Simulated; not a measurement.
## Isomers

Structures of C2H5BSi, closed shell, relaxed at PBE0-D4/def2-TZVP (vibrations not checked; lower isomers may exist, and structures with a doubtful reference or unclear bonds are left out). Basis: def2-TZVPP; cores frozen in the correlated methods. B3LYP uses VWN-RPA correlation.

(1) Rank them by CCSD(T) energy, lowest first, and give each one's height above the lowest. Links in brackets join atoms within 1.22 times the sum of their covalent radii (1.1 for two metals). (To be estimated.)
A.
C₂H₅BSi ([CH3][C]1[B][SiH2]1)
```
9
angstrom
B 1.6054 -0.6179 -0.5842
C 0.2907 -0.5548 -0.2630
C -1.1391 -0.7703 -0.0111
Si 1.4429 1.0880 0.0458
H 1.6920 1.5377 1.4444
H 1.1870 2.3080 -0.7707
H -1.7669 -0.0845 -0.5880
H -1.4132 -1.7884 -0.3019
H -1.3936 -0.6519 1.0464
```
B.
C₂H₅BSi ([CH2][B][CH][SiH2])
```
9
angstrom
C 0.9680 -0.4507 -1.2328
B 0.4109 -0.4156 0.0392
C -0.2662 -0.3088 1.3499
Si -1.7187 0.5955 1.2689
H 0.8524 -1.3007 -1.8977
H 0.1365 -0.6947 2.2807
H 1.5763 0.3582 -1.6245
H -2.2335 1.0974 -0.0186
H -2.5449 0.9727 2.4433
```
C.
C₂H₅BSi ([SiH2][C]1[BH][CH2]1)
```
9
angstrom
Si -0.6792 1.3472 -0.9487
C 0.0192 0.0620 -0.1035
B 1.0801 -0.9610 -0.0256
C 0.0282 -0.8661 1.0915
H -0.1125 1.8192 -2.2299
H -1.8782 2.1075 -0.5219
H 2.0396 -1.4700 -0.4958
H -0.7755 -1.5998 1.1701
H 0.2782 -0.4390 2.0639
```
D.
C₂H₅BSi ([CH3][B][C][SiH2])
```
9
angstrom
C 1.5822 -0.5685 -1.2004
B 0.4100 -0.1599 -0.3100
C -0.6288 0.2167 0.4776
Si -1.9081 0.6741 1.4485
H 1.9827 -1.5502 -0.9368
H 2.3926 0.1618 -1.1102
H 1.2843 -0.5888 -2.2526
H -2.7724 1.8568 1.2100
H -2.3425 -0.0420 2.6738
```

(2) Do PBE-D4, r2SCAN-D4, PBE0-D4, B3LYP-D4, wB97M-V, HF, MP2 give the same order? (Judge from chemistry; the calculation decides.)

T1 diagnostic: at most 0.015. The restricted Hartree–Fock reference is unstable towards an unrestricted one at one or more of these structures.

For scale, one of the runs: CCSD(T)/def2-TZVPP, 205 basis functions, launched by `dft run in.yaml --threads 2 --pin off --events-out ev --progress --plain --max-ram 4352MiB`. The run took 80 s on 2 CPU threads of an Arm Neoverse V1 (shared host), with 2.6 GiB of host memory at its peak.

Answers

(1) By the calculation: D (0.00 kcal/mol), B (4.09 kcal/mol), C (17.87 kcal/mol), A (20.95 kcal/mol). Heights count from the lowest.

(2) The calculation gives: All do.
